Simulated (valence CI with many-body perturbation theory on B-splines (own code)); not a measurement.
## Level structure of Fm XXIX

Method: valence CI with perturbative core correlation (CI+MBPT): four valence electrons over a frozen Dirac-Fock core [Xe] 4f14, radial functions for each j: 9 s, 9 p, 10 d, 8 f, 5 g, 3 h, 1 i, with the one-electron correlation potential Σ1 (screened to all orders), the two-electron term Σ2, the three-electron term Σ3, Breit, model QED; selected single and double excitations, second order for the rest (own B-spline code, finite nucleus).

No measured spectrum was set against this ion. As an estimate, large intervals hold to a few tenths of a per cent, small ones and those within an open d or f shell to about a per cent. Only levels of the ground parity were solved; by the run's estimate the other parity begins above the list, which can be wrong where configurations are misplaced.

Levels 1 to 34 of 34, with energies above the lowest level, (5d3/2^4) J=0. "Leading %" is the weight of the configuration and term that name the level; weights of strongly mixed levels are sums over their largest components and can fall short. In the jj column 3d3/2^4 stands for four electrons in 3d with j = 3/2. Lifetimes count E1, E2, E3, M1 and M2 decay at the calculated energies, and are blank where another channel may lead or the interval is too uncertain; long ones can be off by a factor of two.

| No. | Configuration | Term | J | E (cm⁻¹) | Leading % | Second component | Lifetime | Leading jj |
| --- | --- | --- | --- | --- | --- | --- | --- | --- |
| 1 | 5d⁴ | ³P | 0 | 0 | 60 | 26 % 5d⁴ ⁵D |  | 5d3/2^4 (99 %) |
| 2 | 5d⁴ | ⁵D | 1 | 132600 | 57 | 42 % 5d⁴ ³P | 17.4 μs | 5d3/2^3 5d5/2 (99 %) |
| 3 | 5d⁴ | ³F | 4 | 159970 | 28 | 24 % 5d⁴ ¹G |  | 5d3/2^3 5d5/2 (99 %) |
| 4 | 5d⁴ | ⁵D | 2 | 163860 | 32 | 18 % 5d⁴ ³D | 1.68 ms | 5d3/2^3 5d5/2 (95 %) |
| 5 | 5d⁴ | ³F | 3 | 170670 | 30 | 20 % 5d⁴ ³G | 74.7 ms | 5d3/2^3 5d5/2 (96 %) |
| 6 | 5d⁴ | ⁵D | 0 | 284490 | 66 | 22 % 5d⁴ ¹S | 7.02 μs | 5d3/2^2 5d5/2^2 (98 %) |
| 7 | 5d⁴ | ⁵D | 2 | 285020 | 54 | 14 % 5d⁴ ¹D | 9.90 μs | 5d3/2^2 5d5/2^2 (96 %) |
| 8 | 5d⁴ | ³H | 4 | 292070 | 40 | 35 % 5d⁴ ⁵D | 17.1 μs | 5d3/2^2 5d5/2^2 (98 %) |
| 9 | 5d⁴ | ⁵D | 3 | 294140 | 49 | 30 % 5d⁴ ³G | 17.2 μs | 5d3/2^2 5d5/2^2 (95 %) |
| 10 | 5d⁴ | ³H | 5 | 304480 | 66 | 33 % 5d⁴ ³G | 33.8 μs | 5d3/2^2 5d5/2^2 (100 %) |
| 11 | 5d⁴ | ³D | 1 | 312170 | 43 | 40 % 5d⁴ ³P | 17.3 μs | 5d3/2^2 5d5/2^2 (97 %) |
| 12 | 5d⁴ | ¹I | 6 | 312560 | 54 | 46 % 5d⁴ ³H | 30.3 ms | 5d3/2^2 5d5/2^2 (99 %) |
| 13 | 5d⁴ | ³F | 3 | 319450 | 45 | 22 % 5d⁴ ³D | 25.4 μs | 5d3/2^2 5d5/2^2 (98 %) |
| 14 | 5d⁴ | ³G | 4 | 322330 | 53 | 40 % 5d⁴ ¹G | 79.2 μs | 5d3/2^2 5d5/2^2 (99 %) |
| 15 | 5d⁴ | ³F | 2 | 324230 | 34 | 29 % 5d⁴ ³P | 54.1 μs | 5d3/2^2 5d5/2^2 (98 %) |
| 16 | 5d⁴ | ³F | 2 | 350270 | 52 | 29 % 5d⁴ ³P | 13.5 μs | 5d3/2^2 5d5/2^2 (98 %) |
| 17 | 5d⁴ | ³F | 4 | 359620 | 65 | 28 % 5d⁴ ¹G | 48.6 μs | 5d3/2^2 5d5/2^2 (98 %) |
| 18 | 5d⁴ | ¹D | 2 | 384380 | 45 | 28 % 5d⁴ ³P | 182 μs | 5d3/2^2 5d5/2^2 (95 %) |
| 19 | 5d⁴ | ³P | 0 | 416940 | 53 | 46 % 5d⁴ ¹S | 35.5 μs | 5d3/2^2 5d5/2^2 (88 %) |
| 20 | 5d⁴ | ⁵D | 4 | 444800 | 39 | 23 % 5d⁴ ³H | 7.88 μs | 5d3/2 5d5/2^3 (97 %) |
| 21 | 5d⁴ | ³F | 3 | 446580 | 41 | 32 % 5d⁴ ⁵D | 7.04 μs | 5d3/2 5d5/2^3 (98 %) |
| 22 | 5d⁴ | ³D | 1 | 456760 | 48 | 29 % 5d⁴ ³P | 5.65 μs | 5d3/2 5d5/2^3 (98 %) |
| 23 | 5d⁴ | ³G | 5 | 461170 | 66 | 33 % 5d⁴ ³H | 14.2 μs | 5d3/2 5d5/2^3 (100 %) |
| 24 | 5d⁴ | ³H | 6 | 463810 | 54 | 46 % 5d⁴ ¹I | 16.8 μs | 5d3/2 5d5/2^3 (99 %) |
| 25 | 5d⁴ | ³F | 2 | 476070 | 46 | 37 % 5d⁴ ³P | 8.84 μs | 5d3/2 5d5/2^3 (97 %) |
| 26 | 5d⁴ | ³D | 3 | 480760 | 36 | 31 % 5d⁴ ¹F | 11.8 μs | 5d3/2 5d5/2^3 (99 %) |
| 27 | 5d⁴ | ¹S | 0 | 495700 | 73 | 21 % 5d⁴ ³P | 15.1 μs | 5d3/2 5d5/2^3 (86 %) |
| 28 | 5d⁴ | ³P | 1 | 508320 | 88 | 9 % 5d⁴ ³D | 9.83 μs | 5d3/2 5d5/2^3 (98 %) |
| 29 | 5d⁴ | ³F | 3 | 509560 | 63 | 33 % 5d⁴ ¹F | 13.9 μs | 5d3/2 5d5/2^3 (99 %) |
| 30 | 5d⁴ | ¹G | 4 | 512670 | 64 | 24 % 5d⁴ ³F | 12.2 μs | 5d3/2 5d5/2^3 (98 %) |
| 31 | 5d⁴ | ¹D | 2 | 518470 | 58 | 26 % 5d⁴ ³P | 13.5 μs | 5d3/2 5d5/2^3 (92 %) |
| 32 | 5d⁴ | ³F | 4 | 618170 | 46 | 21 % 5d⁴ ¹G | 5.47 μs | 5d5/2^4 (98 %) |
| 33 | 5d⁴ | ¹D | 2 | 636890 | 32 | 25 % 5d⁴ ³D | 5.34 μs | 5d5/2^4 (96 %) |
| 34 | 5d⁴ | ³P | 0 | 687410 | 54 | 43 % 5d⁴ ¹S | 4.33 μs | 5d5/2^4 (94 %) |

The ionisation energy to 5d³ ⁴F3/2 of the next ion comes out as 838.48 eV (NIST: 837 ± 4 eV (theoretical)). All 34 levels together are meant to be complete up to 714920 cm⁻¹.

The run behind this took 2.5 min of wall time on one thread of Arm Neoverse V2. The host was shared with other jobs, which can slow a run.
